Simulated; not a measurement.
Reactions of H4SeSn, SMILES `[SeH][SnH3]`.

Calculated with an electronic-structure code (gas phase, PBE0-D4/def2-TZVP geometries, no zero-point term in ΔE). CCSD(T)/CBS is the MP2 limit (def2-TZVPP, def2-QZVPP) plus CCSD(T) − MP2 in def2-TZVPP, frozen cores. This one scheme is used for every species, atoms too. Functionals use def2-TZVPP. No spin–orbit coupling; open shells (•) take unrestricted orbitals. Elements past krypton have def2 core potentials. For Se, Sn outer-core shells are correlated without core-valence functions, so the limit isn't a true one: a few kJ/mol of doubt a bond, and 10 to 20 or more in all where bonds break to atoms. Scalar relativity is left out up to krypton. Each species was taken in one conformer, which may not be the lowest.

```json
{"reaction": "`[SeH][SnH3]` → `[SeH]`• + `[SnH3]`•", "CCSD(T)/CBS(def2) (eV)": "3.20"}
{"reaction": "`[SeH][SnH3]` + `N=CS` → `N=C[S][SnH3]` + H₂Se", "CCSD(T)/CBS(def2) (eV)": "0.21"}
{"reaction": "`[SeH][SnH3]` + `CO[SiH](Cl)Cl` → `CO[Si](Cl)(Cl)[SeH]` + `[SnH4]`", "CCSD(T)/CBS(def2) (eV)": "?"}
{"reaction": "`[SeH][SnH3]` + `NBF` → `NB(F)[SeH]` + `[SnH4]`", "CCSD(T)/CBS(def2) (eV)": "0.36"}
{"reaction": "`[SeH][SnH3]` → H• + `[SeH][SnH2]`•", "CCSD(T)/CBS(def2) (eV)": "3.41"}
```

Q: Fill in the missing values. (An estimate is asked.)

A: The calculation gave: `[SeH][SnH3]` + `CO[SiH](Cl)Cl` → `CO[Si](Cl)(Cl)[SeH]` + `[SnH4]`: +0.26 eV.

Largest T1 diagnostic: 0.015, for `[SnH3]`•.

Wall-clock times of runs on species here (2 to 10 atoms): PBE0-D4/def2-TZVPP single point (12 runs), 0.45 to 5.5 s each on 2 to 4 threads, plus one NVIDIA H100 GPU for one of the runs; PBE0-D4/def2-TZVP vibrational analysis (9 runs), 4.5 s to 2.3 min each on 2 to 4 threads. They ran on various AMD EPYC and Arm Neoverse processors (where recorded). Some hosts and some GPUs were shared with other jobs. The program was a development build.
